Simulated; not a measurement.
`O[Si](O)(O)[O][AlH][F]`. Total charge 0; spin multiplicity 1.

```
atom   x (Å)   y (Å)   z (Å)
  O1   1.194   1.370  -0.556
 Si2  -0.273   0.784  -0.122
  O3  -0.673   1.209   1.400
  O4  -1.493   1.394  -1.010
  O5  -0.142  -0.815  -0.324
 Al6   0.390  -2.330   0.151
  F7   1.108  -2.481   1.625
  H8   1.280   2.324  -0.587
  H9  -0.003   1.083   2.073
 H10  -1.596   1.050  -1.897
 H11   0.210  -3.590  -0.753
```

Problem. What are the harmonic wavenumbers in cm⁻¹ at PBE0-D4/def2-TZVP (finite differences of forces, unscaled)? (Estimate.)

Solution. Computed: 27, 32, 58, 127, 204, 260, 276, 295, 324, 385, 393, 398, 498, 571, 667, 800, 808, 848, 855, 917, 962, 1001, 1138, 2019, 3925, 3935, 3944.

Problem. Is this a minimum?

Solution. Yes, all 27 modes are real.

Problem. Give the ideal-gas thermochemistry at 298.15 K and 1 bar (rigid rotor, harmonic oscillator; point group C1, symmetry number 1).

Solution. Zero-point energy 153.5 kJ/mol; H(298) − E = 183.1 kJ/mol; entropy 429.9 J/(mol·K), of which translation 170.7, rotation 121.5, vibration 137.8; G(298) − E = 54.9 kJ/mol. Modes under 100 cm⁻¹ are hindered rotations or soft bends, so the harmonic entropy is rough.

Problem. And at 400, 500, 600, 800 and 1000 K?

Solution. 
| T (K) | H − E (kJ/mol) | S (J/mol/K) | G − E (kJ/mol) |
| --- | --- | --- | --- |
| 400 | 199.6 | 477.5 | 8.6 |
| 500 | 217.7 | 517.8 | -41.2 |
| 600 | 237.0 | 552.9 | -94.8 |
| 800 | 278.0 | 611.9 | -211.5 |
| 1000 | 321.2 | 660.0 | -338.8 |

Problem. Rotational constants (cm⁻¹)?

Solution. 0.1094, 0.03321, 0.03161.

Wall-clock times of runs on this molecule (11 atoms): PBE0-D4/def2-TZVP relaxation, 70 s; PBE0-D4/def2-TZVP vibrational analysis, 97 s. They ran on one NVIDIA H100 GPU, with 2 threads of AMD EPYC 7R13. The hosts and some GPUs were shared with other jobs. The program was a development build.
